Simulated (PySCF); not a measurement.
# Nuclear repulsion and electron count by hand

System: HF₂O, charge +1, singlet, geometry from GFN2-xTB. Level: DF-PBE0/6-311++G** run with PySCF. Sums are taken with unrounded values, so a last digit can differ.

Coordinates (Å):

```
atom         x         y         z
----  --------  --------  --------
F1    -0.02102   1.09100  -0.29497
O2     0.15919   0.00284   0.49466
F3    -0.05001  -1.09574  -0.27309
H4    -0.63426   0.01997   1.15524
```

Work out the nuclear repulsion energy and the numbers of alpha and beta electrons.

In atomic units each pair adds Z_i Z_j / r_ij, with r in bohr (1 bohr = 0.529177 Å).
| pair | r (Å) | r (bohr) | Z_i Z_j | term (Eh) |
|---|---|---|---|---|
| F1-O2 | 1.3565 | 2.5634 | 72 | 28.0876 |
| F1-F3 | 2.1870 | 4.1329 | 81 | 19.5988 |
| F1-H4 | 1.9043 | 3.5986 | 9 | 2.5010 |
| O2-F3 | 1.3565 | 2.5634 | 72 | 28.0876 |
| O2-H4 | 1.0326 | 1.9513 | 8 | 4.0999 |
| F3-H4 | 1.9043 | 3.5986 | 9 | 2.5010 |
The sum is 84.8759 Eh; PySCF gives 84.8759 Eh. The atomic numbers add up to 27, so at charge +1 there are 26 electrons; multiplicity 1 means 0 unpaired, so 13 alpha and 13 beta.
